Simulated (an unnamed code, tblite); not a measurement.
Cost and result up the ladder for CrCl porphine (C₂₀H₁₂ClCrN₄) (38 atoms). The state is a quartet with charge 0. Geometry: PBE-D4/def2-SVP.

```csv
atom,x (Å),y (Å),z (Å)
C1,-3.029,2.701,1.415
C2,-2.805,1.998,2.572
C3,-1.799,1.005,2.268
C4,-1.290,0.087,3.188
C5,-0.327,-0.886,2.915
C6,0.178,-1.833,3.884
C7,1.105,-2.608,3.233
C8,1.163,-2.132,1.869
C9,1.996,-2.660,0.881
C10,2.061,-2.224,-0.443
C11,2.925,-2.795,-1.452
C12,2.700,-2.093,-2.609
C13,1.699,-1.095,-2.303
C14,1.200,-0.168,-3.220
C15,0.228,0.797,-2.950
C16,-0.282,1.739,-3.921
C17,-1.209,2.515,-3.270
C18,-1.261,2.043,-1.904
C19,-2.085,2.580,-0.913
C20,-2.160,2.135,0.408
N21,-1.424,1.094,0.941
N22,-0.388,0.987,-1.728
N23,1.311,-1.195,-0.981
N24,0.275,-1.089,1.688
H25,-3.723,3.533,1.245
H26,-3.275,2.130,3.554
H27,-1.681,0.134,4.214
H28,-0.146,-1.889,4.930
H29,1.705,-3.435,3.631
H30,2.655,-3.491,1.170
H31,3.613,-3.632,-1.283
H32,3.164,-2.230,-3.593
H33,1.604,-0.204,-4.242
H34,0.037,1.790,-4.968
H35,-1.813,3.338,-3.669
H36,-2.731,3.423,-1.197
Cr37,0.116,0.104,0.041
Cl38,1.695,1.524,0.598
```

The unnamed code on 2 threads of AMD EPYC 7R13 on a shared host and a share (18 GiB) of an NVIDIA H100 80GB HBM3; xTB runs through tblite. Times are rough, summed over both states, and most runs start from the orbitals of an earlier one. No level here is sound enough to serve as a yardstick. The other state is a quintet.

The xTB rows come from tblite. Single mean-field runs in def2-TZVP are fitted with def2-universal-jkfit. HOMO above LUMO, or a gap near zero within one spin, warns that the state may not be the lowest or that an electron is smeared out. The order of the spin states hangs on the level: the triplet lies 0.14 eV below the quintet at PBE-D4/def2-TZVP, but 0.05 eV above it at r2SCAN-D4/def2-TZVP. The triplet is doubtful at PBE-D4/def2-TZVP (⟨S²⟩ 2.46, where a pure state has 2.00). The triplet is doubtful at r2SCAN-D4/def2-TZVP (⟨S²⟩ 3.09, where a pure state has 2.00).

Run but left out: HF/def2-TZVP (quartet: ⟨S²⟩ 5.72, where a pure state has 3.75); LDA (SPW92)/def2-TZVP (charge +1 quintet: an occupied level 0.00 eV above an empty one).

Raw xTB energies of ions are shifted by several eV, and xTB has no spin-polarisation term.

```
                            level  functions  wall time  vertical IE (eV)                                                                            remarks
                         GFN1-xTB        138          –             12.77                                                                                  –
                         GFN2-xTB        126          –             11.92                                                                                  –
                 PBE-D4/def2-TZVP        898       33 s              7.07  gap within one spin near zero (+1 quintet), lower spin may lie lower (+1 quintet)
              revPBE-D4/def2-TZVP        898       34 s              7.07  gap within one spin near zero (+1 quintet), lower spin may lie lower (+1 quintet)
  PBE0-D4/def2-TZVP (with forces)        898       35 s              7.05                                         spin-contaminated (⟨S²⟩ 6.13) (+1 quintet)
r2SCAN-D4/def2-TZVP (with forces)        898       46 s              7.02                                                                                  –
```
